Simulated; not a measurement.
Values are calculated unless marked as measured or tabulated.
Isoelectronic series with 23 electrons, all held in the configuration [Ar] 3d5, which need not be the ground one along the series. Code: a radial shooting solver on a logarithmic mesh with Libxc functionals. Model: Dirac Kohn-Sham, PBE, spin-unpolarised, spherical densities, finite nucleus; open shells fill j = l - 1/2 first; Fermi nuclear charge, rms radius of each element as measured or else 0.836 A^(1/3) + 0.57 fm. Total energies (hartree) and orbital eigenvalues (eV):

| ion | E (hartree) | 3d5/2 | 3d3/2 | 3p3/2 |
|---|---|---|---|---|
| Fm77+ | -28101.2145 | -10066.96 | -10372.28 | -10847.18 |
| Md78+ | -28794.3683 | -10317.17 | -10636.80 | -11118.28 |
| No79+ | -29500.7345 | -10570.48 | -10904.92 | -11393.02 |
| Lr80+ | -30220.1495 | -10826.90 | -11176.67 | -11671.42 |
| Rf81+ | -30953.9689 | -11086.40 | -11452.05 | -11953.49 |
| Db82+ | -31702.1162 | -11349.01 | -11731.08 | -12239.24 |
| Bh84+ | -33243.0831 | -11883.53 | -12300.15 | -12821.86 |
| Hs85+ | -34037.0843 | -12155.44 | -12590.21 | -13118.75 |
| Mt86+ | -34845.9308 | -12430.47 | -12884.01 | -13419.41 |

Estimate the row of Sg83+.

Answer. E (hartree) -32465.0075; 3d5/2 -11614.72; 3d3/2 -12013.77; 3p3/2 -12528.69.

Run times: 10 timed runs behind this took 0.07 s of wall time each, on one thread (processor not recorded).
